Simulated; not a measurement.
`C[SiH](C)[AlH2]` → `[CH3][AlH2]` + `C[SiH]`  (silylene formation by 1,1-elimination)

Gas-phase electronic energies from the program, PBE0-D4/def2-TZVP geometries. CBS: MP2 limit from def2 TZ/QZ plus the TZ coupled-cluster correction, frozen cores. This one scheme is used for every species. DFT in def2-TZVPP.

| level | ΔE (kJ/mol) | difference from CCSD(T)/CBS |
| --- | --- | --- |
| PBE-D4 | 236.7 | 10.6 |
| r2SCAN-D4 | 244.2 | 18.1 |
| PBE | 227.4 | 1.3 |
| r2SCAN | 241.4 | 15.3 |
| r2SCAN0 | 243.8 | 17.7 |
| HF/def2-TZVPP | 204.0 | -22.1 |
| CCSD(T)/def2-TZVPP | 221.6 | -4.5 |
| SCS-MP2/def2-QZVPP | 225.0 | -1.1 |
| HF/CBS(def2) | 203.3 | -22.8 |
| MP2/CBS(def2) | 237.6 | 11.5 |
| CCSD(T)/CBS | 226.1 | 0 |

Largest T1 diagnostic among the species: 0.012.

At CCSD(T), def2-SVP lies −14.3 kJ/mol from the extrapolated value and def2-TZVPP −4.5 kJ/mol. From PBE to PBE0 (25 % exact exchange), in def2-TZVPP and without D4, ΔE moves by +9.0 kJ/mol. Leaving LDA and LC-ωPBE aside and taking each functional with its dispersion term where it has one, the values, not all of them listed here, spread over 37.4 kJ/mol, from BLYP-D4 to r2SCAN0-D4. LDA lies +29.5 kJ/mol from PBE without D4.

CCSD(T)/CBS has its own doubt, a few kJ/mol and more with outer-core shells, so smaller differences from it don't rank the levels.

Wall-clock times of runs on species here (6 to 13 atoms): CCSD(T)/def2-SVP single point (3 runs), 0.5 to 3.6 s each on 2 to 4 threads; CCSD(T)/def2-QZVPP single point (2 runs), 3.9 to 6.2 min each on 2 threads. The processor wasn't recorded. The program was a development build.
